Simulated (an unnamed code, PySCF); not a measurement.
Gas-phase reaction (SMILES): [CH3][Sn]([F])([F])[F] + F (HF) -> [F][Sn]([F])([F])[F] + C (CH4); hydrogen fluoride cleaves one Sn-C bond, a model of a ligand-exchange step.

Structures are relaxed separately at B3LYP-D3(BJ)/def2-TZVP in the unnamed code. Correlated levels leave the core frozen unless marked. Spin-orbit coupling is left out. Frozen are the shells of the preceding noble gas and the d and f shells that filled before the atom's block. Past Kr the def2 sets carry scalar-relativistic core potentials. Basis-set limits of correlation are two-point, X^-3; Hartree-Fock from the larger set. Thermal terms are rigid-rotor harmonic-oscillator values from B3LYP-D3(BJ) frequencies (unnamed code or PySCF) at 298.15 K and 1 atm. 1 Eh = 627.5095 kcal/mol.

```tsv
species	E, CCSD(T)/CBS(def2-TZVPPD,def2-QZVPPD) (unnamed code) (Eh)	E, PBE-D3(BJ)/def2-TZVPD (unnamed code + dftd3) (Eh)	H - E (Eh)
[CH3][Sn]([F])([F])[F]	-552.80096	-553.66966	0.05060
F (HF)	-100.39266	-100.39533	0.01259
[F][Sn]([F])([F])[F]	-612.74940	-613.60687	0.01530
C (CH4)	-40.45806	-40.46420	0.04840
```

**Question.** Work out ΔE and ΔH at 298.15 K at the first level, then ΔH at the second.

**Answer.** 
1. ΔE = [(-612.74940) + (-40.45806)] - [(-552.80096) + (-100.39266)] = -0.01384 Eh = -8.7 kcal/mol at CCSD(T)/CBS(def2-TZVPPD,def2-QZVPPD).
2. The terms H - E add up to 0.00051 Eh, so ΔH = (-0.01384 + (0.00051))×627.5095 = -8.4 kcal/mol.
3. At PBE-D3(BJ)/def2-TZVPD the same steps give ΔE = -3.8 and ΔH = -3.5 kcal/mol, a shift of +4.9 from the first level.
4. These values are not checked against measurement here, since the tables used lack a sound gas-phase enthalpy of formation for at least one species.
